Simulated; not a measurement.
Reactions of B2H6OSi (`BO[SiH2]B`).

Program: an electronic-structure code. Geometries: PBE0-D4/def2-TZVP. ΔE: electronic, gas phase. CCSD(T)/CBS adds triple-zeta CCSD(T) − MP2 to the extrapolated MP2 energy (def2 sets, frozen cores). This one scheme is used for every species, atoms too. DFT in def2-TZVPP. B3LYP here is the variant with VWN-RPA as its local correlation; programs differ in this. No spin–orbit coupling; open shells (•) take unrestricted orbitals. Spin–orbit coupling would lower the free atoms: a little for B, O, Si. For Ge outer-core shells are correlated without core-valence functions, so the limit isn't a true one: a few kJ/mol of doubt a bond, and 10 to 20 or more in all where bonds break to atoms. Scalar relativity is left out up to krypton. One conformer a species, not always the lowest.

```json
{"reaction": "`BO[SiH2]B` + `C=N` → `BN=C` + `BO[SiH3]`", "r2SCAN-D4 (kJ/mol)": "-158", "CCSD/CBS(def2) (kJ/mol)": "-139", "B3LYP-D4 (kJ/mol)": "-157", "B2PLYP (kJ/mol)": "-154"}
{"reaction": "`BO[SiH2]B` → 2 B• + 6 H• + O• + Si•", "r2SCAN-D4 (kJ/mol)": "3485", "CCSD/CBS(def2) (kJ/mol)": "3428", "B3LYP-D4 (kJ/mol)": "3484", "B2PLYP (kJ/mol)": "3447"}
{"reaction": "`BO[SiH2]B` + `CC=N` → `BN=CC` + `BO[SiH3]`", "r2SCAN-D4 (kJ/mol)": "-157", "CCSD/CBS(def2) (kJ/mol)": "-141", "B3LYP-D4 (kJ/mol)": "-158", "B2PLYP (kJ/mol)": "-155"}
{"reaction": "`BO[SiH2]B` + HCl → `B[SiH2]Cl` + `BO`", "r2SCAN-D4 (kJ/mol)": "-18", "CCSD/CBS(def2) (kJ/mol)": "-13", "B3LYP-D4 (kJ/mol)": "-13", "B2PLYP (kJ/mol)": "-14"}
{"reaction": "`BO[SiH2]B` + `O[SiH](F)F` → `B[Si](O)(F)F` + `B[SiH2]O`", "r2SCAN-D4 (kJ/mol)": "171", "CCSD/CBS(def2) (kJ/mol)": "170", "B3LYP-D4 (kJ/mol)": "173", "B2PLYP (kJ/mol)": "176"}
{"reaction": "`BO[SiH2]B` + `[OH][GeH3]` → `B[O][GeH3]` + `B[SiH2]O`", "r2SCAN-D4 (kJ/mol)": "-6", "CCSD/CBS(def2) (kJ/mol)": "-4", "B3LYP-D4 (kJ/mol)": "-4", "B2PLYP (kJ/mol)": "-5"}
{"reaction": "`BO[SiH2]B` + H–F → `BO[SiH2]F` + BH₃", "r2SCAN-D4 (kJ/mol)": "-167", "CCSD/CBS(def2) (kJ/mol)": "-171", "B3LYP-D4 (kJ/mol)": "-169", "B2PLYP (kJ/mol)": "-177"}
{"reaction": "`BO[SiH2]B` + `N[SiH2]CO` → `BN[SiH2]CO` + `BO[SiH3]`", "r2SCAN-D4 (kJ/mol)": "-157", "CCSD/CBS(def2) (kJ/mol)": "-158", "B3LYP-D4 (kJ/mol)": "-161", "B2PLYP (kJ/mol)": "-164"}
{"reaction": "`BO[SiH2]B` + `[BH2][AlH][OH]` → `B[O][AlH][BH2]` + `B[SiH2]O`", "r2SCAN-D4 (kJ/mol)": "-3", "CCSD/CBS(def2) (kJ/mol)": "0", "B3LYP-D4 (kJ/mol)": "-2", "B2PLYP (kJ/mol)": "-2"}
{"reaction": "`BO[SiH2]B` + `[SiH3]S` → `BO[SiH2]S[SiH3]` + BH₃", "r2SCAN-D4 (kJ/mol)": "-91", "CCSD/CBS(def2) (kJ/mol)": "-91", "B3LYP-D4 (kJ/mol)": "-91", "B2PLYP (kJ/mol)": "-88"}
```

**Question.** Give the CCSD(T)/CBS values in the same order. (An estimate is asked.)

**Answer.** The program gave: -142, 3460, -144, -14, 171, -5, -168, -159, 1, -94 kJ/mol.

Largest T1 diagnostic: 0.016, for `BN=C`.

Wall-clock times of runs on species here (2 to 13 atoms): PBE0-D4/def2-TZVPP single point (23 runs), 0.15 to 4.7 s each; B3LYP-D4/def2-TZVPP single point (23 runs), 0.25 to 7.5 s each; r2SCAN-D4/def2-TZVPP single point (23 runs), 0.5 to 7.5 s each; PBE0-D4/def2-TZVP relaxation (23 runs), 0.65 s to 1.7 min each; CCSD(T)/def2-TZVPP single point (23 runs), 0.25 s to 7.9 min each; PBE0-D4/def2-TZVP vibrational analysis (21 runs), 1.2 s to 3.1 min each. They ran on 2 to 4 threads of various AMD EPYC, Arm Neoverse and Intel Xeon processors (where recorded). Some hosts were shared with other jobs. The program was a development build.
